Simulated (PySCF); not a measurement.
Isomers of CH3B3. Isolated molecules, 0 K electronic values unless said otherwise. One relaxed conformer stands for each flexible species; it need not be the lowest. Strings in code marks are SMILES. All members: neutral, multiplicity 1. Level: ωB97X-D3(BJ)/def2-TZVP // PBE0-D3(BJ)/def2-TZVP (PySCF). Delta-SCF ions had no search for a lower state.  The removal energy is E(N − 1 electrons) − E(N electrons) at the parent's geometry; ε(HOMO) is measured against the vacuum level.

```csv
species,−ε(HOMO) (eV),vertical ionisation energy (Delta-SCF) (eV)
`B1B2CB12`,8.95,8.93
`CB1B=B1`,9.40,9.35
`B=C=BB` (C–B–B–H torsion 46°),9.64,9.44
`B1B2BC12`,10.30,10.33
`BC1=BB1` (H–B–C–B torsion 0°),10.35,10.31
`BB1B=C1` (H–B–B–C torsion 91°),10.47,withheld
```

### Question
Fit vertical ionisation energy (Delta-SCF) = a + b·x to the 5 complete rows by least squares, with x = −ε(HOMO) in eV. Give a, b and the rms residual, and predict the withheld value.

### Answer
Means of the 5 rows: x̄ = 9.728, ȳ = 9.672 eV. Σ(x − x̄)² = 1.4347 and Σ(x − x̄)(y − ȳ) = 1.4765, so b = 1.029 and a = ȳ − b·x̄ = -0.338 eV. The rms residual is 0.075 eV. At x = 10.47 the line gives 10.44 eV, outside the range of the fitted rows. The run for `BB1B=C1` (H–B–B–C torsion 91°) gave 10.48 eV, so the line is off by 0.04 eV, within twice the rms residual.

Codes: PySCF.
